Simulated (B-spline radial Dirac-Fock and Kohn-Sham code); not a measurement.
# How the binding energies of Am¹⁶⁺ add up

System: americium as Am¹⁶⁺, [Xe] 4f14 5d10 6s1; nuclear rms radius 5.9048 fm (A = 243).

Model: multi-electron Dirac-Fock with separately optimised hole states, Breit and Lamb-shift corrections added in first order. Program: an atomic code on a B-spline grid. Correlation and solid-state effects are left out. Energies are counted from the vacuum level. Not every subshell is listed.

All terms are in eV, carry their sign (relaxation lowers the binding energy) and add up to the binding energy; ⟨r⟩ is the mean radius of the orbital in the initial state.

```
  subshell  −ε (Koopmans)  relaxation    Gaunt  retardation  self-energy  vacuum polarisation  binding energy  ⟨r⟩ (bohr)
    K (1s)       126211.9      -99.89  -594.79        57.75      -389.39               101.90        125287.4       0.013
   L1 (2s)        24303.7      -56.71   -73.63         5.80       -65.07                16.50         24130.6       0.054
L2 (2p1/2)        23447.3      -62.72  -123.85        11.54        -6.73                 2.18         23267.8       0.043
L3 (2p3/2)        18948.3      -55.97   -77.19        18.72        -6.02                -0.48         18827.3       0.054
   M1 (3s)         6512.1      -29.11   -14.82         1.19       -15.29                 3.88          6458.0       0.140
M2 (3p1/2)         6122.3      -30.71   -24.82         1.87        -1.98                 0.57          6067.2       0.131
M3 (3p3/2)         5066.5      -27.06   -14.99         3.83        -1.61                -0.15          5026.5       0.150
M4 (3d3/2)         4457.1      -30.84   -11.09         1.10         0.95                -0.17          4417.0       0.130
M5 (3d5/2)         4248.4      -29.66    -7.82         1.20         0.42                -0.16          4212.4       0.135
   N1 (4s)         1958.0      -10.58    -3.53         0.29        -4.12                 1.06          1941.1       0.303
N2 (4p1/2)         1779.2      -10.61    -5.97         0.43        -0.45                 0.15          1762.8       0.301
N3 (4p3/2)         1495.3       -8.84    -3.27         0.94        -0.36                -0.05          1483.7       0.337
N4 (4d3/2)         1211.4       -9.17    -1.93         0.17         0.29                -0.05          1200.7       0.332
N5 (4d5/2)         1159.4       -8.66    -1.14         0.20         0.16                -0.05          1149.9       0.343
N6 (4f5/2)          784.6       -9.60    -0.04        -0.09         0.26                -0.04           775.1       0.329
N7 (4f7/2)          770.9       -9.32     0.32        -0.08         0.21                -0.04           761.9       0.334
O2 (5p1/2)          603.1       -1.96    -1.42         0.10        -0.09                 0.03           599.7       0.643
O3 (5p3/2)          530.6       -1.49    -0.75         0.24        -0.07                -0.02           528.5       0.710
O4 (5d3/2)          414.8       -1.30    -0.34         0.03         0.08                -0.02           413.2       0.766
O5 (5d5/2)          403.1       -1.17    -0.17         0.04         0.05                -0.02           401.8       0.787
   P1 (6s)          305.0       -0.27    -0.28         0.02        -0.35                 0.09           304.2       1.176
```

For the deepest level, K (1s), the Breit terms make up -0.429 % of the binding energy, QED -0.229 % and orbital relaxation -0.080 %.

Spin-orbit splittings: 2p 4440.5 eV, 3p 1040.7 eV, 3d 204.6 eV, 4p 279.1 eV, 4d 50.84 eV, 4f 13.18 eV, 5p 71.21 eV, 5d 11.38 eV.

Going to the tabulated ground configuration of the next ion removes an electron from P1 (6s), computed at 304.2 eV. NIST lists 305 ± 3 eV as the ionisation energy of this species (theoretical), +0.79 eV from the computed value, within the stated uncertainty.
